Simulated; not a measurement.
Reactions of C₂H₅BClF, SMILES `BC(F)CCl`.

Program: an electronic-structure code. Geometries: PBE0-D4/def2-TZVP. ΔE: electronic, gas phase. CBS: MP2 limit from def2 TZ/QZ plus the TZ coupled-cluster correction, frozen cores. This one scheme is used for every species. Double bonds are as drawn, so ΔE can hold a change between cis and trans. For Ge outer-core shells are correlated without core-valence functions, which leaves a few kJ/mol of doubt a bond. Scalar relativity is left out up to krypton. One conformer a species, not always the lowest. Close contacts that the SMILES don't draw, and that count in the energies: Cl···B 2.15 Å in `BC(F)Cl`.

Order these by ΔE at CCSD(T)/CBS, lowest first. (Estimate.)
A. `BC(F)CCl` + HCl → `BC(F)Cl` + `CCl`
B. `BC(F)CCl` + `CO[SiH](C)Cl` → `B[SiH](C)Cl` + `COC(F)CCl`
C. `BC(F)CCl` + `CBCC` → `BB(C)CC` + `FCCCl`
D. `BC(F)CCl` + `C/C=C/O` → `B/C=C/O` + `CC(F)CCl`
E. `BC(F)CCl` + `C[O][GeH2][OH]` → `[BH2][GeH2][OH]` + `COC(F)CCl`
F. `BC(F)CCl` + `NC(F)S` → `BNC(F)S` + `FCCCl`
G. `BC(F)CCl` + `BNC` → `BN(B)C` + `FCCCl`
H. `BC(F)CCl` + `OB[SiH2][AlH2]` → `BOB[SiH2][AlH2]` + `FCCCl`

F (-1.54 eV), H (-1.28 eV), G (-1.12 eV), D (-0.83 eV), C (+0.03 eV), A (+0.14 eV), E (+0.68 eV), B (+1.56 eV).

Largest T1 diagnostic: 0.017, for `BOB[SiH2][AlH2]`.

Wall-clock times of runs on species here (2 to 15 atoms): PBE0-D4/def2-TZVP relaxation (21 runs), 0.65 s to 2.9 min each; PBE0-D4/def2-TZVP vibrational analysis (15 runs), 1.5 s to 2.7 min each. They ran on 2 to 4 threads of various AMD EPYC, Arm Neoverse and Intel Xeon processors (where recorded). Some hosts were shared, so the times are rough. The program was a development build.
